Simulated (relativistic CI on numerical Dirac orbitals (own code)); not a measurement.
Method of calculation: Dirac-Coulomb-Breit CI, KLI orbitals optimised for each configuration, QED by a radiative potential, unscaled Slater integrals (own radial code, finite nucleus).

Configurations in the expansion (outside the closed core [Kr] 4d10 4f14): 5s2.5p6.5d10, 5s2.5p6.5d9.5f, 5s2.5p6.5d9.6s, 5s2.5p6.5d9.5g, 5s2.5p5.5d10.5f, 5s2.5p6.5d9.6p, 5s2.5p5.5d10.5g, 5s.5p6.5d10.5f, 5s2.5p6.5d9.6d, 5s2.5p5.5d10.6s, 5s.5p6.5d10.5g, 5s2.5p6.5d9.6f, 5s2.5p6.5d9.7s, 5s2.5p5.5d10.6p, 5s2.5p6.5d9.7p, 5s2.5p6.5d9.6g, 5p6.5d10.5f2, 5p6.5d9.5f3, 5p6.5d9.5f2.6s, 5p6.5d9.5f2.5g, 5p5.5d10.5f3, 5p6.5d9.5f2.6p, 5p5.5d10.5f2.5g. Double excitations out of closed p, d and f shells are left out; levels of such configurations are missing from the list, as are those of other unlisted configurations, and high levels can miss mixing partners. These lack a partner that the ground configuration has and come out too high: 5s2.5p6.5d9.6d, 5s2.5p5.5d10.6s, 5s2.5p6.5d9.6f, 5s2.5p6.5d9.7s, 5s2.5p5.5d10.6p.

At this charge energies of transitions that change n are usually good to better than 1 %, and those within a shell (Δn = 0) to a few per cent.

Outline of the computed level scheme of Fl XXXVII. Lowest level of each configuration: 5s2.5p6.5d10 1S_0 at 0.000 eV; 5s2.5p6.5d9.5f 3P°_0 at 205.547 eV; 5s2.5p6.5d9.6s 3D_3 at 252.059 eV; 5s2.5p6.5d9.6p 3P°_2 at 307.795 eV; 5s2.5p5.5d10.5f 3D_1 at 425.106 eV; 5s2.5p6.5d9.5g 3I_6 at 447.593 eV.

Some strong electric-dipole decays among the lowest 45 levels: 5s2.5p6.5d9.5f 1P°_1 → 5s2.5p6.5d10 1S_0 (1.2e+13 s⁻¹); 5s2.5p6.5d9.6p 3D°_1 → 5s2.5p6.5d10 1S_0 (3.5e+12 s⁻¹); 5s2.5p6.5d9.6p 1P°_1 → 5s2.5p6.5d10 1S_0 (3.4e+12 s⁻¹); 5s2.5p6.5d9.5g 3I_6 → 5s2.5p6.5d9.5f 3H°_5 (1.6e+12 s⁻¹); 5s2.5p6.5d9.5g 3I_7 → 5s2.5p6.5d9.5f 3H°_6 (1.5e+12 s⁻¹); 5s2.5p6.5d9.5g 3H_6 → 5s2.5p6.5d9.5f 3G°_5 (1.4e+12 s⁻¹); 5s2.5p6.5d9.5g 1H_5 → 5s2.5p6.5d9.5f 3G°_4 (1.3e+12 s⁻¹); 5s2.5p5.5d10.5f 3G_4 → 5s2.5p6.5d9.5f 3H°_5 (1.1e+12 s⁻¹).

LS names give the leading component of a level, which can be under half, so a name can repeat, a term be missing and a line seem to break the LS rules.

The calculation behind this took 4.5 s (wall time) on one thread of Arm Neoverse V2. The host was shared with other jobs, which can slow a run.
